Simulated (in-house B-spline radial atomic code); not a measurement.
Spin-orbit splittings of orbital energies (j = l + 1/2 less j = l - 1/2) and ratios of mean radii (lower j over upper j) along the 22-electron series, configuration [Ar] 3d4. Computed with a B-spline radial code for spherical atoms: Dirac-Hartree-Fock, average of the configuration, finite nuclei.

| ion | Z | splitting of 3d (eV) | radius ratio of 3d | splitting of 2p (eV) | radius ratio of 2p | splitting of 3p (eV) | radius ratio of 3p |
| --- | --- | --- | --- | --- | --- | --- | --- |
| U70+ | 92 | 208.59 | 0.96436 | 3877.63 | 0.82018 | 995.12 | 0.89383 |
| Np71+ | 93 | 219.28 | 0.96351 | 4092.09 | 0.81544 | 1052.18 | 0.89093 |
| Pu72+ | 94 | 230.39 | 0.96265 | 4316.89 | 0.81061 | 1112.04 | 0.88798 |
| Am73+ | 95 | ? | ? | ? | ? | ? | ? |
| Cm74+ | 96 | ? | ? | ? | ? | ? | ? |
| Bk75+ | 97 | 266.33 | 0.96002 | 5060.7 | 0.7955 | 1310.57 | 0.87868 |
| Cf76+ | 98 | 279.22 | 0.95912 | 5333.48 | 0.79025 | 1383.51 | 0.87543 |

Q: Fill in the row of Am73+.

A: splitting of 3d (eV): 241.93; radius ratio of 3d: 0.96179; splitting of 2p (eV): 4552.92; radius ratio of 2p: 0.80568; splitting of 3p (eV): 1174.97; radius ratio of 3p: 0.88495.

Q: Fill in the row of Cm74+.

A: splitting of 3d (eV): 253.9; radius ratio of 3d: 0.96091; splitting of 2p (eV): 4800.74; radius ratio of 2p: 0.80064; splitting of 3p (eV): 1241.11; radius ratio of 3p: 0.88185.

Q: With what power of Z does the column «splitting of 2p (eV)» change over this range?

A: A fit of the logarithm of its size against log Z from Z = 92 to 98 has slope 5.05. An unscreened hydrogenic electron would give 4 at low Z; screening and relativity both raise the apparent power.

Run times: 7 timed runs behind this took 0.34 to 0.64 s of wall time each (median 0.52 s), on one thread (processor not recorded).
